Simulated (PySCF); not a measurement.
Predicted microwave data (PBE0/pcSseg-1 in PySCF (dipole) on a GFN2-xTB geometry, gas phase) for one isomer of C6H14P2:

* Rotational constants: A = 2911, B = 585.1, C = 519.4 MHz
* Dipole components: |μa| = 1.35 D, |μb| = 0.14 D, |μc| = 1.30 D
* Inertial defect: -64.31 u·Å²
* κ: -0.95

Task: Which structure is it? (One computed conformer of each.)
A. `[CH2:1]=[P:2]1([CH3:3])[CH2:4][CH2:5][PH:6][CH2:7][CH2:8]1` with C1–P2–C4–C5 -163°, P2–C4–C5–P6 59°, C4–C5–P6–C7 -56°, C5–P6–C7–C8 56°
B. `[CH3:1][CH2:2]/[C:3]([CH3:4])=[P:5]\[P:6]([CH3:7])[CH3:8]` with C1–C2–C3–C4 93°, C3–P5–P6–C7 -108°
C. `[CH3:1][CH2:2][P:3]1[CH2:4][CH2:5][PH:6][CH2:7][CH2:8]1` with C1–C2–P3–C4 77°, C2–P3–C4–C5 163°, P3–C4–C5–P6 -74°, C4–C5–P6–C7 66°, C5–P6–C7–C8 -66°
D. `[PH2:1][P:2]1[CH2:3][CH2:4][CH2:5][CH2:6][CH2:7][CH2:8]1` with H–P1–P2–C3 -83° and -175°, P1–P2–C3–C4 -174°, P2–C3–C4–C5 60°, C3–C4–C5–C6 -71°, C4–C5–C6–C7 100°
E. `[CH3:1][P:2]([CH2:3][CH2:4][PH2:5])[CH:6]1[CH2:7][CH2:8]1` with C1–P2–C3–C4 78°, P2–C3–C4–P5 178°, C3–C4–P5–H -46° and 46°, C1–P2–C6–C7 -164°
F. `[CH2:1]=[P@:2]([CH3:3])(/[CH:4]=[CH:5]/[CH3:6])[CH2:7][PH2:8]` with C1–P2–C4–C5 93°, C1–P2–C7–P8 -41°, P2–C7–P8–H 87° and 180°

Result: E. It is CP(CCP)C1CC1, a near-prolate asymmetric top, point group C1. The candidates at the same level (rigid rotor, commonest isotopes):

| SMILES | A (MHz) | B (MHz) | C (MHz) | μa (D) | μb (D) | μc (D) | Δ (u·Å²) | point group | rotor |
| --- | --- | --- | --- | --- | --- | --- | --- | --- | --- |
| C=[P@](C)(/C=C/C)CP | 3051 | 660.3 | 642.2 | 3.33 | 2.05 | 1.27 | -144.13 | C1 | near-prolate asymmetric top |
| CCP1CCPCC1 | 2925 | 859.4 | 737.2 | 0.54 | 0.06 | 0.08 | -75.30 | C1 | asymmetric top |
| C=P1(C)CCPCC1 | 2246 | 1065 | 979.6 | 0.83 | 0.00 | 2.60 | -183.78 | Cs | asymmetric top |
| CC/C(C)=P\P(C)C | 2132 | 882.2 | 786.6 | 0.63 | 0.36 | 0.60 | -167.37 | C1 | asymmetric top |
| CP(CCP)C1CC1 | 2911 | 585.1 | 519.4 | 1.35 | 0.14 | 1.30 | -64.31 | C1 | near-prolate asymmetric top |
| PP1CCCCCC1 | 2451 | 982.3 | 779.5 | 1.00 | 0.07 | 0.26 | -72.38 | C1 | asymmetric top |

`C=P1(C)CCPCC1` has C 89 % too high; `CCP1CCPCC1` has B 47 % too high; `CC/C(C)=P\P(C)C` has C 51 % too high; `PP1CCCCCC1` has B 68 % too high; `C=[P@](C)(/C=C/C)CP` has C 24 % too high. No structure here is proved a minimum.

Time and hardware: 6 timed runs behind this (PBE0/pcSseg-1 NMR shielding; inputs of 22 atoms) took 44 s to 1.9 min of wall time each (median 90 s), on one thread of Arm Neoverse N1 or Arm Neoverse V1 (where recorded). Some hosts were shared, so the times are rough.
